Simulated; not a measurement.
Reactions of C2H6BiCl, SMILES `[CH3][Bi]([CH3])[Cl]`.

Calculated with an electronic-structure code (gas phase, PBE0-D4/def2-TZVP geometries, no zero-point term in ΔE). CCSD(T)/CBS is the MP2 limit (def2-TZVPP, def2-QZVPP) plus CCSD(T) − MP2 in def2-TZVPP, frozen cores. This one scheme is used for every species, atoms too. For atomizations the MP2-based limit and the directly extrapolated one differ by several kJ/mol either way, and by 10 to 25 for some Ge, Se and Sn compounds, so smaller differences from it don't rank the levels. DFT in def2-TZVPP. B3LYP here is the variant with VWN-RPA as its local correlation; programs differ in this. Open shells (•) are unrestricted, without spin–orbit coupling. Spin–orbit coupling would lower the free atoms: a little for C, Cl; strongly for Bi. def2 core potentials past Kr. Bonds to Bi are less sure, by a few kJ/mol each and by 10 to 20 or more in all where they break to atoms, as the def2 sets lack core-valence functions. Each species was taken in one conformer, which may not be the lowest.

```tsv
reaction	ωB97M-V (kJ/mol)	PBE0-D4 (kJ/mol)	B3LYP-D4 (kJ/mol)	HF/CBS(def2) (kJ/mol)	CCSD(T)/CBS(def2) (kJ/mol)
`[CH3][Bi]([CH3])[Cl]` + H–F → `[CH3][Bi]([F])[Cl]` + CH₄	-81	-75	-88	-91	-72
`[CH3][Bi]([CH3])[Cl]` + `C[SiH](F)CF` → `[CH3][Bi]([F])[Cl]` + `CC[SiH](C)F`	-133	-133	-134	-129	-136
`[CH3][Bi]([CH3])[Cl]` + H–F → `[CH3][Bi]([CH3])[F]` + HCl	44	51	44	47	50
`[CH3][Bi]([CH3])[Cl]` → Bi• + 2 C• + Cl• + 6 H•	3325	3331	3342	2386	3332
`[CH3][Bi]([CH3])[Cl]` + `[CH3][AlH][SiH2]F` → `[CH3][Bi]([F])[Cl]` + `[CH3][AlH][SiH2]C`	50	46	49	66	56
`[CH3][Bi]([CH3])[Cl]` + HCl → `[CH3][Bi]([Cl])[Cl]` + CH₄	-119	-121	-126	-131	-116
`[CH3][Bi]([CH3])[Cl]` + CH₄ → `[CH3][Bi]([CH3])[CH3]` + HCl	128	129	134	146	125
```

Largest T1 diagnostic: 0.014, for `[CH3][Bi]([F])[Cl]`.

Wall times of runs on species here (2 to 14 atoms): CCSD(T)/def2-QZVPP single point (3 runs), 0.75 to 4.8 s each on 2 threads; B97M-V/def2-TZVPP single point (11 runs), 0.45 to 11 s each on 2 to 4 threads; PBE0-D4/def2-TZVP relaxation (12 runs), 0.65 to 40 s each on 2 to 4 threads; PBE0-D4/def2-TZVP vibrational analysis (11 runs), 1.2 s to 3.2 min each on 2 to 4 threads. They ran on various AMD EPYC, Arm Neoverse and Intel Xeon processors (where recorded). Some hosts were shared with other jobs. The program was a development build.
